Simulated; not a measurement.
Reactions of `CCC(C)S`.

Program: an electronic-structure code. Geometries: PBE0-D4/def2-TZVP. ΔE: electronic, gas phase. CCSD(T)/CBS adds triple-zeta CCSD(T) − MP2 to the extrapolated MP2 energy (def2 sets, frozen cores). This one scheme is used for every species. DFT in def2-TZVPP. B3LYP here is the variant with VWN-RPA as its local correlation; programs differ in this. Triplets are unrestricted, without spin–orbit coupling. Each species was taken in one conformer, which may not be the lowest.

```json
{"reaction": "`CCC(C)S` + H₂ → `CCCC` + H₂S", "CCSD(T)/CBS(def2) (kJ/mol)": "-60"}
{"reaction": "`CCC(C)S` → `CSC(C)C`", "CCSD(T)/CBS(def2) (kJ/mol)": "?"}
{"reaction": "`CCC(C)S` + `CC(C)Cl` → `CC(C)(C)Cl` + `CCCS`", "CCSD(T)/CBS(def2) (kJ/mol)": "?"}
{"reaction": "`CCC(C)S` + `OCS` → `COCS` + `CC(C)S`", "CCSD(T)/CBS(def2) (kJ/mol)": "30"}
{"reaction": "`CCC(C)S` + `SBCl` → `CSBCl` + `CCCS`", "CCSD(T)/CBS(def2) (kJ/mol)": "15"}
{"reaction": "`CCC(C)S` + `FC1NCO1` → `CN1COC1F` + `CC(C)S`", "CCSD(T)/CBS(def2) (kJ/mol)": "18"}
{"reaction": "`CCC(C)S` + H₂ → `CC(C)S` + CH₄", "CCSD(T)/CBS(def2) (kJ/mol)": "?"}
{"reaction": "`CCC(C)S` → `[CH2]` (triplet) + `CC(C)S`", "CCSD(T)/CBS(def2) (kJ/mol)": "436"}
{"reaction": "`CCC(C)S` + H₂O → `CCC(C)O` + H₂S", "CCSD(T)/CBS(def2) (kJ/mol)": "31"}
{"reaction": "`CCC(C)S` → `CC(C)CS`", "CCSD(T)/CBS(def2) (kJ/mol)": "1"}
```

Q: Fill in the missing values. (An estimate is asked.)

A: The calculation gave: `CCC(C)S` → `CSC(C)C`: +7.5 kJ/mol; `CCC(C)S` + `CC(C)Cl` → `CC(C)(C)Cl` + `CCCS`: -5.9 kJ/mol; `CCC(C)S` + H₂ → `CC(C)S` + CH₄: -67.1 kJ/mol.

Largest T1 diagnostic: 0.013, for `SBCl`.

Wall times of runs on species here (2 to 15 atoms): PBE0-D4/def2-TZVPP single point (20 runs), 0.05 to 17 s each on 2 to 4 threads, plus one NVIDIA H100 GPU for one of the runs; PBE0-D4/def2-TZVP vibrational analysis (16 runs), 0.15 s to 4.4 min each on 2 to 4 threads. They ran on various AMD EPYC, Arm Neoverse and Intel Xeon processors (where recorded). Some hosts and some GPUs were shared, and the program was a development build.
